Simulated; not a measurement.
`O=[CH][SnH3]` + `NC(F)[SiH3]` → `O=CNC(F)[SiH3]` + `[SnH4]`  (substitution at a C–Sn bond)

Computed with an electronic-structure code on PBE0-D4/def2-TZVP structures; ΔE is electronic, products minus reactants. CBS: MP2 limit from def2 TZ/QZ plus the TZ coupled-cluster correction, frozen cores. Functionals use def2-TZVPP. Elements past krypton have def2 core potentials. For Sn outer-core shells are correlated without core-valence functions, which leaves a few kJ/mol of doubt a bond. Each species was taken in one conformer, which may not be the lowest.

```json
{"level": "PBE", "ΔE (eV)": "-0.71"}
{"level": "HF/def2-TZVPP", "ΔE (eV)": "-0.82"}
```

(1) What does CCSD(T)/CBS give? (An estimate is asked.)

Largest T1 diagnostic among the species: 0.016.

## Answers

(1) Computed: -0.65 eV. The listed levels differ from it by -0.06, -0.17 eV.

From PBE to PBE0 (25 % exact exchange), in def2-TZVPP and without D4, ΔE moves by −0.07 eV. In def2-TZVPP, CCSD(T) changes the Hartree–Fock value by +0.11 eV (the triples alone add +0.00 eV) and MP2 changes it by +0.08 eV.

CCSD(T)/CBS has its own doubt, a few kJ/mol and more with outer-core shells, so smaller differences from it don't rank the levels.

Wall times of runs on species here (5 to 12 atoms): PBE0-D4/def2-TZVPP single point (4 runs), 0.6 to 4.2 s each; CCSD(T)/def2-TZVPP single point (4 runs), 4.3 s to 5.6 min each. They ran on 2 to 4 threads of various AMD EPYC and Arm Neoverse processors. The hosts were shared with other jobs. The program was a development build.
